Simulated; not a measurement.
One change: `Cl[SiH]1CO[SiH2]1` becomes `C1O[SiH2][SiH2]1`.

PBE0-D4/def2-TZVP geometries, multiplicity 1.

```csv
property,`Cl[SiH]1CO[SiH2]1`
LUMO energy (ωB97M-V/def2-TZVPP) / eV,1.06
size of the dipole moment (B3LYP/def2-TZVPP) / D,0.77
HOMO–LUMO gap (PBE/def2-TZVPP) / eV,5.04
HOMO energy (PBE0/def2-TZVPP) / eV,-7.74
HOMO energy (ωB97M-V/def2-TZVPP) / eV,-9.77
LUMO energy (PBE/def2-TZVPP) / eV,-1.52
```

(1) What does the change do to each property? (Estimate.)

Answers

(1) The calculation gave: 
```json
{"property": "LUMO energy (ωB97M-V/def2-TZVPP) / eV", "`C1O[SiH2][SiH2]1`": "1.28", "shift": "0.22"}
{"property": "size of the dipole moment (B3LYP/def2-TZVPP) / D", "`C1O[SiH2][SiH2]1`": "1.34", "shift": "0.57"}
{"property": "HOMO–LUMO gap (PBE/def2-TZVPP) / eV", "`C1O[SiH2][SiH2]1`": "5.28", "shift": "0.24"}
{"property": "HOMO energy (PBE0/def2-TZVPP) / eV", "`C1O[SiH2][SiH2]1`": "-7.71", "shift": "0.03"}
{"property": "HOMO energy (ωB97M-V/def2-TZVPP) / eV", "`C1O[SiH2][SiH2]1`": "-9.76", "shift": "0.01"}
{"property": "LUMO energy (PBE/def2-TZVPP) / eV", "`C1O[SiH2][SiH2]1`": "-1.28", "shift": "0.24"}
```

Dipoles are sizes alone; their direction can turn.

B3LYP here is the variant with VWN-RPA as its local correlation; programs differ in this.

Positive LUMOs are unbound, so they and the gaps depend on the basis.

Wall times of runs on species here (10 atoms): PBE0-D4/def2-TZVPP single point (2 runs), 4.2 to 7 s each on 2 to 4 threads; B97M-V/def2-TZVPP single point, 16 s on 2 threads; PBE0-D4/def2-TZVP relaxation (2 runs), 43 to 46 s each on 2 to 4 threads; PBE0-D4/def2-TZVP vibrational analysis, 3.1 min on 2 threads. The processor was Arm Neoverse V1. The hosts were shared with other jobs. The program was a development build.
